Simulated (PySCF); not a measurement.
# Dipole moment and polarisability of WCpMe(CO)3

Compound: WCpMe(CO)3, C9H8O3W (singlet state).
Cartesian coordinates in Å at the PBE0-D3(BJ)/def2-SVP level; atoms count from 1:
```
atom  x, y, z in Å
W1    -0.337    0.013   -0.370
C2    -1.181    0.627    1.719
C3     0.152    1.126    1.675
C4     1.027    0.011    1.600
C5     0.250   -1.179    1.590
C6    -1.122   -0.800    1.670
H7    -2.084    1.230    1.808
H8     0.449    2.173    1.711
H9     2.114    0.059    1.539
H10    0.637   -2.196    1.556
H11   -1.970   -1.481    1.718
C12    1.758    0.056   -1.327
H13    1.764    0.029   -2.424
H14    2.315   -0.819   -0.963
H15    2.278    0.971   -1.006
C16   -0.261    1.608   -1.562
O17   -0.176    2.554   -2.210
C18   -2.173    0.011   -1.147
O19   -3.241    0.005   -1.577
C20   -0.239   -1.530   -1.624
O21   -0.145   -2.453   -2.303
```

Level: B3LYP/def2-SVPD (PySCF), static field, nuclei fixed, core orbitals frozen in the response. The polarisability tensor in these axes (au):

```
x   152.60   0.10   2.21
y     0.10 148.33  -0.36
z     2.21  -0.36 155.61
```

Problem. Give the principal values, the mean and the anisotropy Δα = √{½[(α1 − α2)² + (α2 − α3)² + (α1 − α3)²]}.

Solution. Principal values 148.30, 151.45 and 156.79 au; mean 152.18 au = 22.55 Å³ = 25.09 × 10⁻⁴⁰ C²·m²/J; Δα = 7.43 au (5 % of the mean).

Problem. What is the dipole moment, and where does it point?

Solution. (1.05, -0.07, 4.34) D, 4.47 D in size, pointing from the negative to the positive side. Measured along this direction, the outermost atoms are O19, O21 and O17 at the negative end and H9 at the positive end.

Problem. Rayleigh depolarisation ratio (linearly polarised light, static tensor)?

Solution. ρ = 3Δα²/(45ᾱ² + 4Δα²) = 165.8/(1042147 + 221.1) = 0.000159.

Problem. How large is μ²/3kT at 298 K beside α?

Solution. In Gaussian units μ²/3kT = 161.76 Å³ against 22.55 Å³, a ratio of 7.17; the Debye molar polarisation (4π/3)N_A(α + μ²/3kT) is 464.9 cm³/mol, leaving out the vibrational part.

Problem. Find the Langevin capture rate constant for H3+ (3.023 u) meeting this molecule (347.998 u), k = 2.342 × 10⁻⁹ cm³/s × √(α in Å³ / reduced mass in u).

Solution. The reduced mass is 3.00 u, so k = 6.42 × 10⁻⁹ cm³/s. The formula leaves out the permanent dipole, which adds to the capture rate.

Geometry: PBE0-D3(BJ)/def2-SVP; no solvent, vibrations or thermal averaging. Atoms past krypton carry effective core potentials; spin–orbit coupling is left out.

The TDDFT B3LYP/def2-SVPD run behind this (21 atoms in its input) took 1.9 min of wall time on 2 threads of Intel Xeon Platinum 8488C, with a peak memory of 2.3 GiB. The host was shared with other jobs, which can slow a run.
